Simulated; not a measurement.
The numbers below are computed, except where a source is named.
Co+, configuration [Ar] 3d8 (the NIST ground configuration). Code: a radial shooting solver on a logarithmic mesh with Libxc functionals. Model: Dirac Kohn-Sham, LDA (Slater exchange, Perdew-Wang correlation), spin-unpolarised, spherical densities, point nucleus; open shells are shared between the two j in proportion to 2j + 1; speed of light set to 685.18 atomic units (5 times the physical value, a model run).

Normalised radial functions P(r) = r R(r) (large component), r in bohr:

r          2p3/2    3p3/2   3d5/2
0.003055  0.0052   0.0019  0.0000
0.003914  0.0085   0.0031  0.0000
0.005016  0.0137   0.0051  0.0000
0.006428  0.0221   0.0082  0.0000
0.008237  0.0354   0.0132  0.0001
0.01047   0.0555   0.0206  0.0002
0.01342   0.0877   0.0326  0.0004
0.0172    0.1369   0.0508  0.0008
0.02204   0.2109   0.0782  0.0016
0.02824   0.3193   0.1181  0.0031
0.03618   0.4729   0.1744  0.0061
0.04637   0.6812   0.2499  0.0119
0.05942   0.9477   0.3445  0.0224
0.07614   1.2623   0.4515  0.0414
0.09758   1.5923   0.5529  0.0738
0.125     1.8776   0.6161  0.1267
0.1602    2.0365   0.5950  0.2077
0.2037    1.9974   0.4495  0.3180
0.261     1.7286   0.1460  0.4638
0.3345    1.2802  -0.2840  0.6287
0.4286    0.7822  -0.7407  0.7839
0.5493    0.3769  -1.0784  0.8913
0.7039    0.1354  -1.1797  0.9196
0.902     0.0339  -1.0331  0.8630
1.156     0.0054  -0.7373  0.7432
1.481     0.0005  -0.4267  0.5915
1.898     0.0000  -0.1956  0.4345
2.432     0.0000  -0.0679  0.2904
3.117     0.0000  -0.0167  0.1713
3.994     0.0000  -0.0026  0.0853

2p3/2: eigenvalue -768.36 eV, 0 radial nodes, <r> = 0.226 bohr, 90 % of the charge inside 0.370 bohr. 3p3/2: eigenvalue -68.236 eV, 1 radial node at r = 0.286 bohr, <r> = 0.829 bohr, 90 % of the charge inside 1.28 bohr. 3d5/2: eigenvalue -12.638 eV, 0 radial nodes, <r> = 1.13 bohr, 90 % of the charge inside 2.04 bohr.

Time and hardware: the run behind this took 0.18 s on one thread (processor not recorded).
